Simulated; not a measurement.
Results of a calculation; reference values are marked as such.
Species: Np1.75+. Configuration: [Rn] 5f4.25 6d1 (fractional occupations, a model configuration). Level of theory: Dirac Kohn-Sham, LDA (Slater exchange, Perdew-Wang correlation), spin-unpolarised, spherical densities, point nucleus; open shells are shared between the two j in proportion to 2j + 1 (a radial shooting solver on a logarithmic mesh with Libxc functionals). Some entries of the table are withheld. Estimate them.

| orbital | occ. | eigenvalue (hartree) | <r^2> (bohr^2) |
|---|---|---|---|
| 1s1/2 | 2 | -4368.087 | 0.0002537 |
| 2s1/2 | 2 | -819.4891 | 0.003732 |
| 2p1/2 | 2 | -790.4828 | 0.002566 |
| 2p3/2 | 4 | -642.0895 | 0.003731 |
| 3s1/2 | 2 | -207.8761 | 0.02416 |
| 3p1/2 | 2 | -194.7049 | 0.02168 |
| 3p3/2 | 4 | -160.4178 | 0.02780 |
| 3d3/2 | 4 | -139.6565 | 0.02082 |
| 3d5/2 | 6 | -132.7412 | 0.02245 |
| 4s1/2 | 2 | -53.57887 | 0.1118 |
| 4p1/2 | 2 | -47.63485 | 0.1114 |
| 4p3/2 | 4 | -38.63694 | 0.1389 |
| 4d3/2 | 4 | -29.19955 | (1) |
| 4d5/2 | 6 | -27.55107 | (2) |
| 4f5/2 | 6 | -15.12901 | 0.1392 |
| 4f7/2 | 8 | -14.69529 | 0.1435 |
| 5s1/2 | 2 | -12.29181 | 0.4769 |
| 5p1/2 | 2 | -9.96214 | 0.5172 |
| 5p3/2 | 4 | -7.79009 | 0.6457 |
| 5d3/2 | 4 | -4.38869 | 0.8153 |
| 5d5/2 | 6 | -4.06640 | 0.8708 |
| 6s1/2 | 2 | -2.21640 | 2.321 |
| 6p1/2 | 2 | (3) | 2.919 |
| 6p3/2 | 4 | (4) | 3.862 |
| 5f5/2 | 1.82143 | -0.55556 | 2.389 |
| 5f7/2 | 2.42857 | -0.52037 | 2.554 |
| 6d3/2 | 0.4 | -0.46849 | 8.530 |
| 6d5/2 | 0.6 | -0.44400 | 9.275 |

Answer. 
(1) 4d3/2 <r^2> (bohr^2): 0.1378
(2) 4d5/2 <r^2> (bohr^2): 0.1465
(3) 6p1/2 eigenvalue (hartree): -1.54109
(4) 6p3/2 eigenvalue (hartree): -1.18807

Run time: the run behind this needed 0.25 s (wall time) on one thread (processor not recorded).
